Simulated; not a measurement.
A relaxation, step by step

CH5ClOSi, closed shell, PBE0-D4/def2-TZVP. Settings:

```yaml
hamiltonian: {xc: pbe0, dispersion: d4}
relax: {f_tol: 0.005, max_steps: 200}
```

Start, a step off a saddle point along its unstable mode:

Si1  (-0.849, 1.140, 0.140)
O2  (0.057, 0.052, -0.722)
C3  (0.851, -0.922, -0.144)
H4  (0.399, 1.648, -0.571)
H5  (-0.802, 0.672, 1.591)
Cl6  (-2.836, 0.968, -0.318)
H7  (1.407, -1.422, -0.936)
H8  (1.572, -0.517, 0.582)
H9  (0.200, -1.620, 0.379)
(Å)

```json
{"step": "1", "energy less the last (meV)": "2376.6", "largest force component (eV/Å)": "2.929"}
{"step": "3", "energy less the last (meV)": "794.5", "largest force component (eV/Å)": "1.304"}
{"step": "5", "energy less the last (meV)": "136.9", "largest force component (eV/Å)": "0.834"}
{"step": "7", "energy less the last (meV)": "118.1", "largest force component (eV/Å)": "0.067"}
{"step": "9", "energy less the last (meV)": "112.4", "largest force component (eV/Å)": "0.068"}
{"step": "11 (rejected trial)", "energy less the last (meV)": "123.5", "largest force component (eV/Å)": "0.441"}
{"step": "13", "energy less the last (meV)": "94.8", "largest force component (eV/Å)": "0.213"}
{"step": "15", "energy less the last (meV)": "46.6", "largest force component (eV/Å)": "0.152"}
{"step": "17 (rejected trial)", "energy less the last (meV)": "53.7", "largest force component (eV/Å)": "0.824"}
{"step": "19", "energy less the last (meV)": "23.1", "largest force component (eV/Å)": "0.143"}
{"step": "21", "energy less the last (meV)": "15.1", "largest force component (eV/Å)": "0.052"}
{"step": "23", "energy less the last (meV)": "11.1", "largest force component (eV/Å)": "0.022"}
{"step": "25", "energy less the last (meV)": "7.2", "largest force component (eV/Å)": "0.098"}
{"step": "27 (rejected trial)", "energy less the last (meV)": "17.9", "largest force component (eV/Å)": "0.318"}
{"step": "29", "energy less the last (meV)": "2.0", "largest force component (eV/Å)": "0.088"}
{"step": "31", "energy less the last (meV)": "0.8", "largest force component (eV/Å)": "0.024"}
{"step": "33", "energy less the last (meV)": "0.3", "largest force component (eV/Å)": "0.039"}
{"step": "35", "energy less the last (meV)": "0.1", "largest force component (eV/Å)": "0.014"}
{"step": "37", "energy less the last (meV)": "0.0", "largest force component (eV/Å)": "0.007"}
{"step": "39", "energy less the last (meV)": "0.0", "largest force component (eV/Å)": "0.001"}
```

Step 3, positions (Å) and forces (eV/Å):

```csv
atom,x,y,z,Fx,Fy,Fz
Si1,-0.785,1.055,0.109,1.023,-0.683,-0.758
O2,0.023,-0.088,-0.770,-0.908,-0.200,0.075
C3,0.858,-1.003,-0.139,0.157,-0.260,0.177
H4,0.231,1.988,-0.479,-1.074,1.304,0.721
H5,-0.777,0.742,1.571,0.183,0.276,-0.180
Cl6,-2.788,1.040,-0.343,0.336,0.337,-0.132
H7,1.430,-1.492,-0.923,0.135,-0.313,0.086
H8,1.563,-0.524,0.561,-0.088,-0.078,-0.114
H9,0.245,-1.718,0.412,0.236,-0.384,0.126
```

Step 15, positions (Å) and forces (eV/Å):

```csv
atom,x,y,z,Fx,Fy,Fz
Si1,-0.665,1.119,0.100,0.006,0.085,-0.034
O2,0.415,0.156,-0.640,0.063,-0.116,0.077
C3,0.859,-1.095,-0.151,0.152,-0.035,0.015
H4,-0.373,2.503,-0.320,-0.016,-0.013,0.001
H5,-0.623,0.931,1.569,0.015,-0.001,0.015
Cl6,-2.589,0.692,-0.479,-0.014,-0.045,0.001
H7,1.164,-1.717,-0.996,-0.062,0.078,0.011
H8,1.727,-0.958,0.506,-0.075,0.011,-0.056
H9,0.086,-1.630,0.409,-0.068,0.036,-0.029
```

Step 29, positions (Å) and forces (eV/Å):

```json
{"atom": "Si1", "x": "-0.582", "y": "1.167", "z": "0.139", "Fx": "-0.031", "Fy": "0.088", "Fz": "-0.012"}
{"atom": "O2", "x": "0.509", "y": "0.214", "z": "-0.598", "Fx": "-0.003", "Fy": "-0.003", "Fz": "0.011"}
{"atom": "C3", "x": "0.789", "y": "-1.112", "z": "-0.206", "Fx": "0.059", "Fy": "-0.075", "Fz": "-0.044"}
{"atom": "H4", "x": "-0.537", "y": "2.470", "z": "-0.551", "Fx": "-0.006", "Fy": "-0.009", "Fz": "0.013"}
{"atom": "H5", "x": "-0.320", "y": "1.271", "z": "1.595", "Fx": "0.003", "Fy": "-0.011", "Fz": "-0.013"}
{"atom": "Cl6", "x": "-2.480", "y": "0.393", "z": "-0.044", "Fx": "0.011", "Fy": "-0.007", "Fz": "0.009"}
{"atom": "H7", "x": "1.549", "y": "-1.510", "z": "-0.882", "Fx": "-0.029", "Fy": "0.014", "Fz": "0.030"}
{"atom": "H8", "x": "1.177", "y": "-1.150", "z": "0.818", "Fx": "-0.012", "Fy": "0.001", "Fz": "0.006"}
{"atom": "H9", "x": "-0.104", "y": "-1.742", "z": "-0.272", "Fx": "0.008", "Fy": "0.002", "Fz": "0.000"}
```

Last step (39):

```tsv
atom	x (Å)	y (Å)	z (Å)
Si1	-0.5754	1.1749	0.1387
O2	0.4877	0.2027	-0.6148
C3	0.7795	-1.1209	-0.2171
H4	-0.5615	2.4605	-0.5827
H5	-0.2517	1.3101	1.5793
Cl6	-2.4770	0.3939	0.0572
H7	1.6350	-1.4664	-0.7982
H8	1.0338	-1.1726	0.8473
H9	-0.0702	-1.7822	-0.4098
```

Hardware: 4 CPU threads of an Arm Neoverse V2, shared host. Wall time about 64 s.
